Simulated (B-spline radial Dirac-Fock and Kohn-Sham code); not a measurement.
**X-ray emission lines of Db⁴⁺**

System: the Db⁴⁺ ion, [Rn] 5f14 6d1 (predicted ground configuration).

Method: Dirac-Fock energy differences between relaxed states, corrected for Breit and QED terms. Computed with an atomic code on a B-spline grid. A line energy is the difference of two single-hole energies; the list is a selection of electric-dipole transitions between resolved j subshells. Correlation and solid-state effects are left out.

| line | energy (eV) | wavelength (Å) |
| --- | --- | --- |
| Kβ2' | 159091.7 | 0.077933 |
| Kβ2'' | 158590.5 | 0.078179 |
| Kβ1 | 154531.0 | 0.080233 |
| Kβ3 | 152737.4 | 0.081175 |
| Kα1 | 137333.9 | 0.090279 |
| Kα2 | 129858.2 | 0.095477 |
| Lγ4 | 31540.4 | 0.39310 |
| Lγ6 | 30662.3 | 0.40435 |
| Lγ3 | 30252.1 | 0.40984 |
| Lγ2 | 29750.8 | 0.41674 |
| Lγ1 | 29576.8 | 0.41919 |
| Lγ5 | 28511.1 | 0.43486 |
